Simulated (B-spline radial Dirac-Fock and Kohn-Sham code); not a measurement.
## Magnetic form factor of the 3d shell of Pa⁷²⁺

System: protactinium as Pa⁷²⁺ in the configuration 1s2 2s2 2p6 3s2 3p6 3d1.

Calculated with a radial B-spline solver, using Dirac-Fock densities. ⟨j_K⟩ is the integral of the 3d radial density with the spherical Bessel function j_K(4πsr), s = sin θ/λ.

```
s (Å⁻¹)    ⟨j0⟩    ⟨j2⟩    ⟨j4⟩
      0  1.0000  0.0000  0.0000
   0.05  0.9996  0.0001  0.0000
    0.1  0.9986  0.0006  0.0000
   0.15  0.9969  0.0013  0.0000
    0.2  0.9944  0.0022  0.0000
   0.25  0.9913  0.0035  0.0000
    0.3  0.9875  0.0050  0.0000
   0.35  0.9830  0.0068  0.0000
    0.4  0.9778  0.0088  0.0000
   0.45  0.9720  0.0111  0.0001
    0.5  0.9656  0.0137  0.0001
    0.6  0.9508  0.0195  0.0002
    0.7  0.9336  0.0262  0.0003
    0.8  0.9142  0.0337  0.0005
    0.9  0.8926  0.0419  0.0008
      1  0.8691  0.0508  0.0011
    1.1  0.8439  0.0602  0.0016
    1.2  0.8170  0.0701  0.0023
    1.4  0.7594  0.0907  0.0040
    1.6  0.6979  0.1118  0.0064
```

Radial moments of the shell: ⟨r²⟩ = 0.01902, ⟨r⁴⟩ = 0.0006010, ⟨r⁶⟩ = 2.844e-05 in powers of bohr.
